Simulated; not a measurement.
Pa65+, 26 electrons, occupied as [Ar] 3d8.

Method: Dirac Kohn-Sham, BLYP, spin-unpolarised, spherical densities, finite nucleus; open shells fill j = l - 1/2 first; Fermi nuclear charge, rms radius 5.6995 fm; computed with a radial shooting solver on a logarithmic mesh with Libxc functionals.

Energy parts (eV):
total: -632870.04
kinetic: 788187.02
electron-nucleus: -1501309.00
Hartree: 88463.19
exchange-correlation: -8211.25

Orbitals (lengths in bohr, moments of r in powers of bohr; <r^-3> diverges for s and p1/2; r(max) is where P^2 peaks):
orbital	occ.	eigenvalue (eV)	<r^-3>	<r^4>	r(max)
1s1/2	2	-117094.4	-	2.078e-07	0.008289
2s1/2	2	-25295.05	-	0.00002788	0.04930
2p1/2	2	-24589.92	-	0.00001593	0.03524
2p3/2	4	-20935.65	34270	0.00002937	0.04400
3s1/2	2	-9291.079	-	0.0008859	0.1371
3p1/2	2	-8986.122	-	0.0007395	0.1266
3p3/2	4	-8087.127	9146	0.001117	0.1431
3d3/2	4	-7626.700	1639	0.0006765	0.1094
3d5/2	4	-7437.534	1272	0.0007611	0.1138

The highest occupied level is 3d5/2 at -7437.5 eV. The electron density at the nucleus is 5.673e+06 e/bohr^3. For comparison, the ionisation energy in NIST's Atomic Spectra Database is 7510 eV (theoretical). In exact Kohn-Sham theory the highest level is minus the ionisation energy, but local and semilocal functionals leave it too shallow, through self-interaction and a potential that decays too fast; potentials with the right tail come closer. The density falls to 0.001 e/bohr^3 at r = 0.51 bohr. Summed over all electrons, <r^2> = 0.3944 bohr^2, which gives a Langevin (diamagnetic) susceptibility term of -0.312 x 10^-6 cm^3/mol.

Beside tabulated values, note that spin-unpolarised runs miss the spin-polarisation part of the exchange energy of open shells.

The run behind this took 0.07 s (wall time) on one thread (processor not recorded).
